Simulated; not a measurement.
Program: an electronic-structure code.

Input file:

```yaml
crystal:
  periodic: [false, false, false]
  atoms:
    - { symbol: C, position_ang: [-0.389158, -1.211402, -1.744792] }
    - { symbol: Si, position_ang: [0.014962, -0.590754, -0.007916] }
    - { symbol: C, position_ang: [1.858201, -0.269833, 0.207346] }
    - { symbol: C, position_ang: [-0.941032, 1.011453, 0.357775] }
    - { symbol: "N", position_ang: [-0.671713, 1.457533, 1.727744] }
    - { symbol: H, position_ang: [-0.08874, -0.472636, -2.506519] }
    - { symbol: H, position_ang: [0.141849, -2.152224, -1.963266] }
    - { symbol: H, position_ang: [-1.468589, -1.400445, -1.863707] }
    - { symbol: H, position_ang: [-0.42748, -1.617081, 0.993215] }
    - { symbol: H, position_ang: [2.031784, 0.211586, 1.182831] }
    - { symbol: H, position_ang: [2.450556, -1.197967, 0.159911] }
    - { symbol: H, position_ang: [2.227827, 0.41267, -0.576356] }
    - { symbol: H, position_ang: [-0.558196, 1.773768, -0.345924] }
    - { symbol: H, position_ang: [-2.017888, 0.884366, 0.104276] }
    - { symbol: H, position_ang: [-1.129998, 2.348119, 1.922145] }
    - { symbol: H, position_ang: [-1.055485, 0.790147, 2.397636] }
basis:
  gaussian: { orbitals: def2-SVP }
hamiltonian:
  xc: b3lyp
  dispersion: d4
neb:
  order_check: false
  images: 5
  f_tol: 0.05
  max_iterations: 8
  final_atoms:
    - { symbol: H, position_ang: [-1.19760062, 0.87685279, 2.37230124] }
    - { symbol: H, position_ang: [0.01726169, 1.83447578, 1.86585354] }
    - { symbol: H, position_ang: [-2.14822989, 0.81596655, 0.12053969] }
    - { symbol: H, position_ang: [-0.80506949, 1.80309957, -0.41288734] }
    - { symbol: H, position_ang: [2.15069092, 0.53172926, -0.48627974] }
    - { symbol: H, position_ang: [2.3839472, -1.10023115, 0.18931688] }
    - { symbol: H, position_ang: [1.94965218, 0.24905643, 1.261922] }
    - { symbol: H, position_ang: [-0.48574703, -1.57775276, 0.99864417] }
    - { symbol: H, position_ang: [-1.41242949, -1.45666477, -1.9193237] }
    - { symbol: H, position_ang: [0.22786297, -2.14912672, -1.92614939] }
    - { symbol: H, position_ang: [-0.03934744, -0.48945013, -2.51378604] }
    - { symbol: "N", position_ang: [-0.9530319, 1.58186239, 1.67518881] }
    - { symbol: C, position_ang: [-1.08010374, 1.02071971, 0.31859973] }
    - { symbol: C, position_ang: [1.77496312, -0.18474309, 0.26347742] }
    - { symbol: Si, position_ang: [-0.05821321, -0.55331955, -0.01084758] }
    - { symbol: C, position_ang: [-0.34770526, -1.22517432, -1.75217069] }
  initial_path: idpp
```

Command:

```bash
$ dft run input.yaml --threads 2 --pin off --max-ram 3072MiB --backend cpu --events-out ev --progress --plain --runs-dir out
```

Question: Does this input run?

Answer: The input was rejected before any iteration.

```
Error: 10 input errors — fix all and re-run
  1. invalid value for `neb.final_atoms`: atom 0 is H but atom 0 of crystal.atoms is C — the final endpoint must list the same atoms in the same order
  2. invalid value for `neb.final_atoms`: atom 1 is H but atom 1 of crystal.atoms is Si — the final endpoint must list the same atoms in the same order
  3. invalid value for `neb.final_atoms`: atom 2 is H but atom 2 of crystal.atoms is C — the final endpoint must list the same atoms in the same order
  4. invalid value for `neb.final_atoms`: atom 3 is H but atom 3 of crystal.atoms is C — the final endpoint must list the same atoms in the same order
  5. invalid value for `neb.final_atoms`: atom 4 is H but atom 4 of crystal.atoms is N — the final endpoint must list the same atoms in the same order
  6. invalid value for `neb.final_atoms`: atom 11 is N but atom 11 of crystal.atoms is H — the final endpoint must list the same atoms in the same order
  7. invalid value for `neb.final_atoms`: atom 12 is C but atom 12 of crystal.atoms is H — the final endpoint must list the same atoms in the same order
  8. invalid value for `neb.final_atoms`: atom 13 is C but atom 13 of crystal.atoms is H — the final endpoint must list the same atoms in the same order
  9. invalid value for `neb.final_atoms`: atom 14 is Si but atom 14 of crystal.atoms is H — the final endpoint must list the same atoms in the same order
 10. invalid value for `neb.final_atoms`: atom 15 is C but atom 15 of crystal.atoms is H — the final endpoint must list the same atoms in the same order
```

The B3LYP-D4/def2-SVP path search behind this (16 atoms in its input) lasted 0.03 s of wall time on 2 threads of Intel Xeon at 2.8 GHz (Skylake/Cascade Lake). The host was shared, and the program was a development build.
